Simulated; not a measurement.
Relaxation of [GaCl2]+ (intended: SMILES [Cl][Ga+][Cl]; all coordinates scaled by 0.88). Method: PBE-D3(BJ)/def2-TZVP, restricted.

Input:
```yaml
crystal:
  periodic: [false, false, false]
  atoms:
    - { symbol: Ga, position_ang: [0.0004, 0.0002, -0.0007] }
    - { symbol: Cl, position_ang: [1.3101, 0.3164, -1.2253] }
    - { symbol: Cl, position_ang: [-1.3105, -0.3166, 1.226] }
basis:
  gaussian: { orbitals: def2-TZVP }
hamiltonian:
  xc: pbe
  dispersion: d3bj
total_charge: 1
magnetization:
  spin_polarized: false
relax:
  f_tol: 0.004
  max_steps: 150
  escape_saddle: false
```

Output:

```
[...]
integrals: 0.05 GiB planned
880 factors; their error is unknown
mean field: 0.33 GiB planned
mean field evaluation 1: about -77393.4836 eV, gradient 5.6e1 eV
mean field evaluation 2: about -77386.0998 eV, gradient 9.1e1 eV
mean field evaluation 4: about -77398.6483 eV, gradient 2.1e0 eV
mean field evaluation 8: about -77398.6419 eV, gradient 2.2e-2 eV
mean field -77398.64186097 eV, -2844.3476257071 hartree, gradient 2.5e-5 eV, S^2 0.000000; 0 other end points of the search recorded, 0 dependent functions left out
the calculation of the forces begins
reference -77398.64189185 eV, -2844.3476268418 hartree; 32, 32 occupied and 90, 90 virtual orbitals, 880 factors
relax step   1: F+E_penalty+E_count = -77398.71441821 eV  Δ(F+E_penalty+E_count) = +0.000e0 eV  max|allowed force component| = 5.738e0 eV/Å  Δτ_max = 0.0000 Å  (26 SCF iters, accepted)
these checks for a lower state are left out or cut short: starts, cluster_reference, orbital_swaps, neighbouring_geometries, increment
integrals: 0.05 GiB planned
880 factors; their error is unknown
mean field: 0.32 GiB planned
mean field evaluation 16: about -77399.6731 eV, gradient 2.9e1 eV
mean field -77400.08291439 eV, -2844.4005834434 hartree, gradient 2.3e-5 eV, S^2 0.000000; 0 other end points of the search recorded, 0 dependent functions left out
the calculation of the forces begins
reference -77400.08294602 eV, -2844.4005846059 hartree; 32, 32 occupied and 90, 90 virtual orbitals, 880 factors
relax step   2: F+E_penalty+E_count = -77400.15039662 eV  Δ(F+E_penalty+E_count) = -1.436e0 eV  max|allowed force component| = 3.550e-1 eV/Å  Δτ_max = 0.1962 Å  (30 SCF iters, accepted)
these checks for a lower state are left out or cut short: starts, cluster_reference, orbital_swaps, neighbouring_geometries, increment
integrals: 0.05 GiB planned
880 factors; their error is unknown
mean field: 0.32 GiB planned
mean field -77400.09365629 eV, -2844.4009782008 hartree, gradient 2.5e-5 eV, S^2 0.000000; 0 other end points of the search recorded, 0 dependent functions left out
the calculation of the forces begins
reference -77400.09368801 eV, -2844.4009793666 hartree; 32, 32 occupied and 90, 90 virtual orbitals, 880 factors
relax step   3: F+E_penalty+E_count = -77400.16066226 eV  Δ(F+E_penalty+E_count) = -1.027e-2 eV  max|allowed force component| = 2.933e-2 eV/Å  Δτ_max = 0.0200 Å  (26 SCF iters, accepted)
these checks for a lower state are left out or cut short: starts, cluster_reference, orbital_swaps, neighbouring_geometries, increment
integrals: 0.05 GiB planned
880 factors; their error is unknown
mean field: 0.32 GiB planned
mean field evaluation 32: about -77400.0938 eV, gradient 1.2e-5 eV
mean field -77400.09377596 eV, -2844.4009825986 hartree, gradient 1.3e-5 eV, S^2 0.000000; 0 other end points of the search recorded, 0 dependent functions left out
the calculation of the forces begins
reference -77400.09380769 eV, -2844.4009837646 hartree; 32, 32 occupied and 90, 90 virtual orbitals, 880 factors
relax step   4: F+E_penalty+E_count = -77400.16073770 eV  Δ(F+E_penalty+E_count) = -7.544e-5 eV  max|allowed force component| = 3.417e-4 eV/Å  Δτ_max = 0.0019 Å  (26 SCF iters, accepted)
integrals: 0.05 GiB planned
880 factors; their error is unknown
mean field: 0.32 GiB planned
mean field -77400.09377596 eV, -2844.4009825985 hartree, gradient 2.6e-5 eV, S^2 0.000000; 1 other end points of the search recorded, 0 dependent functions left out
the calculation of the forces begins
reference -77400.09380769 eV, -2844.4009837646 hartree; 32, 32 occupied and 90, 90 virtual orbitals, 880 factors
Total energy: -77400.16076943 eV, -2844.4034445634 hartree
Atom 0 at    -0.000013     0.000005    -0.000013 Å, force     0.000010    -0.000015     0.000046 eV/Å
Atom 1 at     1.466829     0.354305    -1.372055 Å, force     0.000332     0.000089    -0.000338 eV/Å
Atom 2 at    -1.466817    -0.354310     1.372067 Å, force    -0.000342    -0.000074     0.000292 eV/Å
Dipole moment:    -0.000009     0.000004    -0.000010 e Å
```

Vibrations at the relaxed geometry, end of the output:

```
these checks for a lower state are left out or cut short: stability, starts, cluster_reference, orbital_swaps, neighbouring_geometries, increment
integrals: 0.05 GiB planned
880 factors; their error is unknown
mean field: 0.32 GiB planned
mean field evaluation 96: about -77400.0937 eV, gradient 2.1e-6 eV
mean field -77400.09367732 eV, -2844.4009789737 hartree, gradient 2.1e-6 eV, S^2 0.000000; 0 other end points of the search recorded, 0 dependent functions left out
the calculation of the forces begins
reference -77400.09370904 eV, -2844.4009801396 hartree; 32, 32 occupied and 90, 90 virtual orbitals, 880 factors
Total energy: -77400.16076943 eV, -2844.4034445634 hartree
Atom 0 at    -0.000013     0.000005    -0.000013 Å, force     0.000029    -0.000011     0.000028 eV/Å
Atom 1 at     1.466829     0.354305    -1.372055 Å, force     0.000321     0.000086    -0.000328 eV/Å
Atom 2 at    -1.466817    -0.354310     1.372067 Å, force    -0.000350    -0.000076     0.000300 eV/Å
Dipole moment:    -0.000010     0.000004    -0.000009 e Å
Vibrations: 108.17 108.17 402.53 584.73 cm⁻¹, zero-point energy 0.074614 eV
```

Outcome: the intended bonds are there; minimum. Bonds are judged by distance (1.2 times the sum of covalent radii, 1.32 for bridging hydrogen, 1.5 where pieces are held stiffly; atoms across a flat four-ring of two O, N, S or halogen bridges, and doubly bridged s-block atoms, are not joined).
